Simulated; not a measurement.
Frontier orbitals of C2H2FNSe, SMILES `FC1([SeH])C=N1`.

The species carries charge 0 and has multiplicity 1. Correlated methods include outer-core shells of Se, which these sets cover unevenly. Scalar relativity is left out up to krypton. Geometry: relaxed with PBE0-D4/def2-TZVP. It is one conformer, not always the lowest. Basis def2-TZVPP.

Orbital energies of one run (eV). Highest occupied ones, from the top: -6.66, -8.20, -9.20, -10.13, -10.67, -11.65, -13.06, -13.86, -14.86, -17.11, -17.27, -20.43, -28.77, -34.02. Empty: -1.79, -0.57, 0.37, 1.26, 2.34, 2.72.

(1) Which functional gave them?
A. HSE06 (plane-wave form)
B. LC-ωPBE
C. PBE
D. CAM-B3LYP

## Answers

(1) A. HOMO energies: HSE06 -6.66, PBE -5.87, CAM-B3LYP -8.40, LC-ωPBE -9.77 eV.

LC-ωPBE has ω = 0.4 bohr⁻¹.

Wall times of runs on this molecule (7 atoms): LC-wPBE/def2-TZVPP single point, 1.9 s; PBE0-D4/def2-TZVP vibrational analysis, 86 s. They ran on 4 threads (processor not recorded). The program was a development build.
